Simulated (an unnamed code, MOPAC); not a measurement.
Species: CsCl, net charge 0, singlet state. SMILES: [Cl-].[Cs+]

Atoms: Cs1, Cl2. Bonds: Cs1-Cl2.

Bond lengths (Å) and angles (degrees) optimised at PM7 with MOPAC; MNDO with MOPAC; MP2/6-31G* with LANL2DZ past Ar with the unnamed code, each started from the B3LYP-D3(BJ)/def2-TZVP structure (unnamed code) of the last column, so a symmetry of the start is kept, and a level's structure may be a saddle point where no wavenumbers were computed. Functionals hold no dispersion term unless named; 6-31G* is Cartesian.

| coordinate | PM7 | MNDO | MP2/6-31G* with LANL2DZ past Ar | B3LYP-D3(BJ)/def2-TZVP |
|---|---|---|---|---|
| Cs1-Cl2 | 2.905 | 2.912 | 3.207 | 2.960 |

Mean signed difference of all bond lengths from B3LYP-D3(BJ)/def2-TZVP: PM7 -0.055 Å, MNDO -0.047 Å, MP2/6-31G* with LANL2DZ past Ar 0.248 Å.
